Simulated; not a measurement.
`N[SiH2]C(F)[TeH]` + `C#CC` → `C#CC[TeH]` + `N[SiH2]CF`  (formal exchange of groups at a Te–C bond)

Program: an electronic-structure code. Geometries: PBE0-D4/def2-TZVP. ΔE: electronic, gas phase. CBS: MP2 limit from def2 TZ/QZ plus the TZ coupled-cluster correction, frozen cores. This one scheme is used for every species. DFT in def2-TZVPP. B3LYP here is the variant with VWN-RPA as its local correlation; programs differ in this. Elements past krypton have def2 core potentials. For Te outer-core shells are correlated without core-valence functions, which leaves a few kJ/mol of doubt a bond. Each species was taken in one conformer, which may not be the lowest.

**Question.** Is it downhill or uphill in electronic energy at CCSD(T)/CBS, and by how much? (Estimate.)

**Answer.** The program gave: Uphill: ΔE = +20.4 kJ/mol.

**Question.** What do these levels give: B3LYP-D4, ωB97X-V, B2PLYP, PBE0, B3LYP, HF/def2-TZVPP, SCS-MP2/def2-TZVPP, HF/def2-QZVPP, MP2/def2-QZVPP, SCS-MP2/def2-QZVPP, HF/CBS(def2), CCSD/CBS(def2)? (Best estimate.)

**Answer.** Computed: B3LYP-D4 18.2, ωB97X-V 17.7, B2PLYP 14.9, PBE0 17.7, B3LYP 13.2, HF/def2-TZVPP 4.2, SCS-MP2/def2-TZVPP 13.0, HF/def2-QZVPP 4.3, MP2/def2-QZVPP 18.7, SCS-MP2/def2-QZVPP 15.0, HF/CBS(def2) 4.4, CCSD/CBS(def2) 17.7 kJ/mol.

Largest T1 diagnostic among the species: 0.012.

The D4 term adds +5.0 kJ/mol with B3LYP and +2.8 kJ/mol with PBE0; it sums over pairs of atoms, weighted by their polarisabilities, and B3LYP, whose exchange is more repulsive, gets the larger term. From PBE to PBE0 (25 % exact exchange), in def2-TZVPP and without D4, ΔE moves by −3.0 kJ/mol.

Wall times of runs on species here (7 to 11 atoms): PBE0-D4/def2-TZVPP single point (4 runs), 0.75 to 7 s each; PBE0-D4/def2-TZVP vibrational analysis (3 runs), 21 s to 2.2 min each. They ran on 2 to 4 threads of various AMD EPYC and Arm Neoverse processors. The hosts were shared with other jobs. The program was a development build.
